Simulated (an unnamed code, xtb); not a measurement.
## Isomers of C3H6Br+ in order of energy

3 gas-phase structures of C3H6Br+, found in a search over its isomers (lower ones may exist). Each was relaxed with GFN2-xTB:

A. a singlet given by its coordinates
B. `CC[CH+]Br`, a singlet
C. `C[C+](C)Br`, a singlet

A (Å):

```xyz
10

C    -1.8435    1.2693   -0.7763
C    -0.6379    0.4917   -0.4842
C     0.5290    1.0445    0.2087
Br    1.0604    0.9510   -1.6921
H    -2.5575    1.0471    0.0260
H    -1.6721    2.3438   -0.7926
H    -2.3241    0.9524   -1.7019
H    -0.7264   -0.5918   -0.5293
H     0.4851    2.0754    0.5520
H     1.1516    0.3911    0.8140
```

Close contacts (Å): C1–C2 1.46, C2–C3 1.47, C2–Br4 2.13, C3–Br4 1.98, C1–H5 1.10, C1–H6 1.09, C1–H7 1.09, C2–H8 1.09, C3–H9 1.09, C3–H10 1.09.

Which do you expect lowest at r2SCAN-D4/def2-SVP, and how would the others follow?

Calculated order at r2SCAN-D4/def2-SVP: C (0.000), A (0.256), B (0.719) eV.

Energies above the lowest of each column, in eV; the last columns are at B3LYP/6-31G* geometries:

```csv
structure,GFN2-xTB,HF/STO-3G,r2SCAN-D4/def2-SVP,B3LYP/6-31G*,CCSD(T)/def2-SVP + ΔMP2/def2-TZVPP
C,0.000,0.000,0.000,0.000,0.000
A,0.438,0.016,0.256,0.197,0.076
B,0.762,0.599,0.719,0.591,0.550
```

Every level run on C puts it lowest or level with the lowest. Flexible structures stand in one conformer each, not always the lowest. The ΔMP2 step shifts differences by up to 0.149 eV, which makes them less sure. ΔMP2 is the change of the MP2 energy from the smaller to the larger basis.

Programs: unnamed code, xtb 6.7.1 (Pople sets with spherical d functions).

Wall times with 10 atoms in the input: unnamed code (18 runs), 0.22 s to 2.7 min each. They ran on one thread of Arm Neoverse V2. Each time covers all that its run computed. The hosts were shared with other jobs. The unnamed code was a development build.
